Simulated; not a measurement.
An input meant for the cluster Ag2Se⁺ (charge 1, doublet).

```yaml
crystal:
  periodic: [false, false, false]
  atoms:
    - {symbol: Ag, position_ang: [1.603609, 0.442551, -0.783031]}
    - {symbol: Ag, position_ang: [-1.277925, 0.569992, 1.192714]}
    - {symbol: Se, position_ang: [-0.325684, -1.012543, -0.409684]}
basis:
  gaussian: {orbitals: def2-TZVP, final_grid: {core_spheres: 20, valence_spheres: 16, degree: 47}}
total_charge: 1
magnetization: {spin_polarized: true, initial_magnetization: 1}
hamiltonian: {xc: {name: BLYP}, dispersion: d3bj, pseudopotentials: {relativity: none}}
smearing: {width: 0.1}
```

```sh
$ dft run in.yaml --threads 4 --pin off --events-out ev --progress --plain --max-ram 3916MiB
```

(1) Predict how the program answers.

Results:

(1) The input was rejected before any iteration. The input holds a key that doesn't belong there.
```
Error: YAML parse error: error: line 12 column 1: unknown field `smearing`, expected one of crystal, accuracy, basis, kpoints, hamiltonian, magnetization, projection, total_charge, correlation, batch, efield, external_charges, scf, relax, neb, saddle, md, ramp, phonons, dielectric, real_time, elastic, magnetic_configurations, gw, evaluate, workflow, output, checkpoint, execution
10 | magnetization: {spin_polarized: true, initial_magnetization: 1}
11 | hamiltonian: {xc: {name: BLYP}, dispersion: d3bj, pseudopotential…
12 | smearing: {width: 0.1}
```

Timing: the run behind this (3 atoms in its input) lasted 0.05 s of wall time on 4 threads of Arm Neoverse V2. The host was shared, and the program was a development build.
